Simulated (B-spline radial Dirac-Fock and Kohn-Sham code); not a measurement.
**Form factor and incoherent scattering function of Th⁵⁺**

System: thorium as Th⁵⁺ in the configuration 1s2 2s2 2p6 3s2 3p6 3d10 4s2 4p6 4d10 4f14 5s2 5p6 5d10 6s2 6p5.

Input file task.json (cfg lists n, l and occupation; rrms is the nuclear radius in fm):

```json
{"items": [{
  "Z": 90,
  "q": 5,
  "cfg": [[1, 0, 2], [2, 0, 2], [2, 1, 6], [3, 0, 2], [3, 1, 6], [3, 2, 10], [4, 0, 2], [4, 1, 6], [4, 2, 10], [4, 3, 14], [5, 0, 2], [5, 1, 6], [5, 2, 10], [6, 0, 2], [6, 1, 5]],
  "A": 232,
  "rrms": 5.7848,
  "do": ["scatter"],
  "s": [0.0, 0.06, 0.07, 0.09, 0.12, 0.15, 0.19, 0.23, 0.29, 0.37, 0.46, 0.58, 0.73, 0.91, 1.15, 1.44, 1.81, 2.28, 2.86, 3.6, 4.52, 5.68, 7.14],
  "pz": [0, 0.1, 0.2, 0.3, 0.4, 0.5, 0.6, 0.8, 1.0, 1.2, 1.4, 1.6, 1.8, 2.0, 2.5, 3.0, 4.0, 5.0, 7.0, 10.0, 15.0, 20.0, 30.0, 40.0, 60.0, 100.0],
  "hv_scatter": [1000, 8047.8, 10000, 30000, 50000, 100000, 200000, 1000000]
}]}
```

Launch: `python xray_run.py task.json out`

Level of theory: Dirac-Fock orbitals of the configuration average with a finite nucleus; a radial atomic solver. f₀ is the Fourier transform of the spherical electron density, S the Waller-Hartree incoherent function, and s = sin θ/λ.

```csv
s (Å⁻¹),f₀,S
0,85.000,0.000
0.06,83.887,1.081
0.07,83.498,1.446
0.09,82.566,2.291
0.12,80.835,3.772
0.15,78.793,5.393
0.19,75.762,7.621
0.23,72.579,9.821
0.29,67.869,12.971
0.37,62.131,16.766
0.46,56.531,20.473
0.58,50.147,24.942
0.73,43.471,30.142
0.91,37.080,35.648
1.15,30.552,41.520
1.44,24.503,46.875
1.81,19.051,52.467
2.28,15.151,58.457
2.86,12.518,64.215
3.6,9.770,69.112
4.52,7.045,72.986
5.68,5.258,76.230
7.14,4.263,78.877
```

f₀ starts at the number of electrons, 85, and has fallen to half at s ≈ 0.76 Å⁻¹. The sum of ⟨r²⟩ over the electrons is 42.91 bohr².

Values without a named source are computed, but for edge energies of neutral atoms, which are taken from tables.
